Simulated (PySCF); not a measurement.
Unrelated species, one level of theory. Computed, not measured: TDDFT B3LYP/def2-SVPD, vertical, gas phase, core orbitals frozen in the response in PySCF. Geometries: PBE0-D3(BJ)/def2-SVP; one conformer of each isolated species. Triplets are in the Tamm–Dancoff approximation. Relativistic effects are left out although some hold elements past zinc.

**Question.** Rank by computed lowest singlet excitation energy, highest first.
A. `CC[O][Ge]([Cl])([Cl])[Cl]`
B. `FP(F)P(C(F)(F)F)C(F)(F)F`
C. `C(CCC#N)C#C`
D. `C[N+](C)(C)[AlH3-]`

**Answer.** C (6.47 eV), D (6.27 eV), A (5.38 eV), B (4.95 eV).

```
                   SMILES  S1 (eV)  T1 (eV)  f (S1)  LUMO (eV)  gap (eV)       S1 mainly
                C#CCCCC#N     6.47     5.37   0.000      -0.10      7.70       H→L (43%)
       C[N+](C)(C)[AlH3-]     6.27     6.01   0.023      -0.12      7.04  H-1/H→L (≥94%)
CC[O][Ge]([Cl])([Cl])[Cl]     5.38     5.13   0.004      -2.20      6.42       H→L (98%)
 FP(F)P(C(F)(F)F)C(F)(F)F     4.95     3.95   0.015      -2.10      5.94     H→L+1 (78%)
```

H and L stand for HOMO and LUMO. A slash joins orbitals within 0.01 eV of each other, whose weights are summed (≥ marks a lower bound).

Timing: 4 timed runs behind this (TDDFT B3LYP/def2-SVPD; inputs of 12 to 17 atoms) took 73 s to 2.5 min of wall time each, on one thread of various AMD EPYC, Arm Neoverse and Intel Xeon processors (where recorded). Some hosts were shared with other jobs.
